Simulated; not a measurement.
Reactions of CH8BNSi, SMILES `CB(N)[SiH3]`.

Program: an electronic-structure code. Geometries: PBE0-D4/def2-TZVP. ΔE: electronic, gas phase. CBS: MP2 limit from def2 TZ/QZ plus the TZ coupled-cluster correction, frozen cores. This one scheme is used for every species. For Ga outer-core shells are correlated without core-valence functions, which leaves a few kJ/mol of doubt a bond. Scalar relativity is left out up to krypton. One conformer a species, not always the lowest.

Problem. Order these by ΔE at CCSD(T)/CBS, lowest first. (Best estimate.)
A. `CB(N)[SiH3]` + `BOC` → `BB(N)[SiH3]` + `COC`
B. `CB(N)[SiH3]` + H₂ → `CBN` + SiH₄
C. `CB(N)[SiH3]` + `CN[SiH2]O` → `CN([SiH3])[SiH2]O` + `CBN`
D. `CB(N)[SiH3]` + `[F][GaH][Cl]` → `[F][Ga]([SiH3])[Cl]` + `CBN`
E. `CB(N)[SiH3]` + H₂S → `CB(N)S` + SiH₄
F. `CB(N)[SiH3]` + `COC(N)O` → `NC(O)O[SiH3]` + `CB(C)N`
G. `CB(N)[SiH3]` + `OB(O)F` → `OB(F)O[SiH3]` + `CBN`
H. `CB(N)[SiH3]` + CH₃OH → `COB(C)N` + SiH₄

Solution. F (-45.3 kcal/mol), H (-31.6 kcal/mol), G (-25.1 kcal/mol), E (-19.2 kcal/mol), C (-16.6 kcal/mol), D (-11.4 kcal/mol), B (-8.9 kcal/mol), A (+60.2 kcal/mol).

Largest T1 diagnostic: 0.014, for `BB(N)[SiH3]`.

Wall-clock times of runs on species here: PBE0-D4/def2-TZVP vibrational analysis (16 runs), 0.15 s to 4.2 min each. They ran on 2 to 4 threads of various Arm Neoverse and Intel Xeon processors (where recorded). Some shared hosts; development build.
